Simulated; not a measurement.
Reactions of `OC#[C][GeH3]`.

Program: an electronic-structure code. Geometries: PBE0-D4/def2-TZVP. ΔE: electronic, gas phase. CCSD(T)/CBS is the MP2 limit (def2-TZVPP, def2-QZVPP) plus CCSD(T) − MP2 in def2-TZVPP, frozen cores. This one scheme is used for every species. DFT in def2-TZVPP. For Ge, Se outer-core shells are correlated without core-valence functions, which leaves a few kJ/mol of doubt a bond. Scalar relativity is left out up to krypton. One conformer a species, not always the lowest.

```
                                                     reaction  CCSD/CBS(def2) (eV)  ωB97X-V (eV)  B2PLYP (eV)  CCSD(T)/CBS(def2) (eV)
  `OC#[C][GeH3]` + `CO[SiH2]S` → `CO[SiH2][S][GeH3]` + `C#CO`                -0.31         -0.31        -0.27                   -0.32
`OC#[C][GeH3]` + `CN[SiH2]O` → `C[N]([GeH3])[SiH2]O` + `C#CO`                 0.14          0.16         0.20                    0.13
          `OC#[C][GeH3]` + `CC#CO` → `CC#C[O][GeH3]` + `C#CO`                -0.14         -0.16        -0.18                   -0.14
 `OC#[C][GeH3]` + `[GeH3][SeH]` → `[GeH3][Se][GeH3]` + `C#CO`                -0.42         -0.39        -0.38                   -0.43
        `OC#[C][GeH3]` + `C#CCC` → `C#CC[CH2][GeH3]` + `C#CO`                 0.43          0.46         0.49                    0.42
 `OC#[C][GeH3]` + `CO[SiH2]N` → `CO[SiH2][NH][GeH3]` + `C#CO`                 0.15          0.16         0.19                    0.16
                        `OC#[C][GeH3]` + H₂O → `OC#CO` + GeH₄                 1.49          1.30         1.38                    1.51
```

Largest T1 diagnostic: 0.013, for `C#CO`.

Wall times of runs on species here (3 to 14 atoms): PBE0-D4/def2-TZVPP single point (17 runs), 0.2 to 15 s each on 2 to 4 threads, plus one NVIDIA H100 GPU for 4 of the runs; PBE0-D4/def2-TZVP vibrational analysis (11 runs), 0.8 s to 2.4 min each on 2 to 4 threads, plus one NVIDIA H100 GPU for one of the runs. They ran on various AMD EPYC, Arm Neoverse and Intel Xeon processors (where recorded). Some hosts and some GPUs were shared, and the program was a development build.
